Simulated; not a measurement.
Reactions of F$_{2}$H$_{3}$NSi (`N[SiH](F)F`).

Isolated molecules relaxed with PBE0-D4/def2-TZVP; ΔE leaves out vibrations. CBS: MP2 limit from def2 TZ/QZ plus the TZ coupled-cluster correction, frozen cores. This one scheme is used for every species, atoms too. Functionals use def2-TZVPP. B3LYP here is the variant with VWN-RPA as its local correlation; programs differ in this. No spin–orbit coupling; open shells (•) take unrestricted orbitals. Spin–orbit coupling would lower the free atoms: a little for Cl. Each species was taken in one conformer, which may not be the lowest.

| reaction | CCSD(T)/CBS(def2) (eV) |
| --- | --- |
| `N[SiH](F)F` + `C[SiH2]BCl` → `C[SiH2][SiH](F)F` + `NBCl` | -0.68 |
| `N[SiH](F)F` + `BO[SiH2]N` → `N[SiH2]O[Si](N)(F)F` + BH₃ | 0.06 |
| `N[SiH](F)F` + Cl• → `[NH][SiH](F)F`• + HCl | ? |
| `N[SiH](F)F` + `N[SiH](S)Cl` → `N[Si@H](F)S[Si@@H](N)Cl` + H–F | ? |
| `N[SiH](F)F` + `N=C(O)O` → `N[Si](O)(F)F` + `N=CO` | ? |
| `N[SiH](F)F` + `[OH]`• → `[NH][SiH](F)F`• + H₂O | -0.15 |
| `N[SiH](F)F` + `C=N` → `C=N[SiH](F)F` + NH₃ | 0.22 |
| `N[SiH](F)F` + `N[SiH2]N` → `N[SiH2]N[SiH](N)F` + H–F | 0.73 |
| `N[SiH](F)F` + `N[SiH2]F` → `F[SiH2]N[SiH](F)F` + NH₃ | -0.06 |
| `N[SiH](F)F` + `CO[SiH2]S` → `F[SiH](F)O[SiH2]S` + CH₃NH₂ | -0.83 |

Fill in the missing values. (Best estimate.)

The calculation gave: `N[SiH](F)F` + Cl• → `[NH][SiH](F)F`• + HCl: +0.67 eV; `N[SiH](F)F` + `N[SiH](S)Cl` → `N[Si@H](F)S[Si@@H](N)Cl` + H–F: +0.90 eV; `N[SiH](F)F` + `N=C(O)O` → `N[Si](O)(F)F` + `N=CO`: -1.57 eV.

Largest T1 diagnostic: 0.014, for `N=CO`.

Wall times of runs on species here (2 to 14 atoms): PBE0-D4/def2-TZVPP single point (27 runs), 0.15 to 12 s each on 2 to 4 threads, plus one NVIDIA H100 GPU for 3 of the runs; PBE0-D4/def2-TZVP vibrational analysis (23 runs), 0.8 s to 2.6 min each on 2 to 4 threads, plus one NVIDIA H100 GPU for one of the runs. They ran on various AMD EPYC, Arm Neoverse and Intel Xeon processors (where recorded). Some hosts and some GPUs were shared with other jobs. The program was a development build.
